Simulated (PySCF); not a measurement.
Isomers of C6H8NP.

All values: B3LYP/def2-SVPD (PySCF) at GFN2-xTB geometries, gas phase, one conformer each. Core orbitals are frozen in the response; Δα² is half the sum of the squared differences of the principal polarisabilities.

(1) Rank by dipole moment, lowest first.
A. `[CH3:1][PH:2][c:3]1[cH:4][cH:5][cH:6][cH:7][n:8]1` with C1–P2–C3–C4 -152°
B. `[CH3:1][CH2:2][c:3]1[cH:4][n:5][cH:6][cH:7][p:8]1` with C1–C2–C3–C4 89°
C. `Cc1ccpc(C)n1`
D. `[CH2:1]=[CH:2][c:3]1[cH:4][n:5]([CH3:6])[cH:7][p:8]1` with C1–C2–C3–C4 -179°
E. `c1c(nc(cp1)C)C`
F. `Cc1nccpc1C`

(2) Rank by polarisability anisotropy Δα, highest first.
A. `[CH3:1][CH2:2][c:3]1[cH:4][n:5][cH:6][cH:7][p:8]1` with C1–C2–C3–C4 89°
B. `Cc1ccpc(C)n1`
C. `Cc1nccpc1C`
D. `[CH2:1]=[CH:2][c:3]1[cH:4][n:5]([CH3:6])[cH:7][p:8]1` with C1–C2–C3–C4 -179°

(3) Rank by HOMO–LUMO gap, highest first.
A. `Cc1ccpc(C)n1`
B. `[CH3:1][PH:2][c:3]1[cH:4][cH:5][cH:6][cH:7][n:8]1` with C1–P2–C3–C4 -152°
C. `Cc1nccpc1C`

## Answers

(1) E (0.10 D), F (1.04 D), B (1.24 D), C (1.43 D), A (1.97 D), D (4.02 D).

(2) D (11.00 Å³), B (8.86 Å³), C (8.20 Å³), A (7.41 Å³).

(3) B (5.33 eV), C (5.00 eV), A (4.85 eV).

All values together:

```tsv
SMILES	μ (D)	HOMO (eV)	LUMO (eV)	α (Å³)	Δα (Å³)
Cc1cpcc(C)n1	0.10	-7.00	-1.96	15.10	8.02
CCc1cnccp1	1.24	-7.06	-2.15	14.86	7.41
C=Cc1cn(C)cp1	4.02	-5.91	-0.84	15.89	11.00
Cc1ccpc(C)n1	1.43	-6.63	-1.78	15.40	8.86
CPc1ccccn1	1.97	-6.40	-1.08	15.29	9.00
Cc1nccpc1C	1.04	-6.98	-1.99	14.99	8.20
```

Conformers: `[CH3:1][CH2:2][c:3]1[cH:4][n:5][cH:6][cH:7][p:8]1` with C1–C2–C3–C4 89°; `[CH2:1]=[CH:2][c:3]1[cH:4][n:5]([CH3:6])[cH:7][p:8]1` with C1–C2–C3–C4 -179°; `[CH3:1][PH:2][c:3]1[cH:4][cH:5][cH:6][cH:7][n:8]1` with C1–P2–C3–C4 -152°.

Cost: 6 timed runs behind this (TDDFT B3LYP/def2-SVPD; inputs of 16 atoms) needed 45 s to 1.8 min of wall time each (median 1.7 min), on one thread of Arm Neoverse V1 (where recorded). Some hosts were shared with other jobs, which can slow a run.
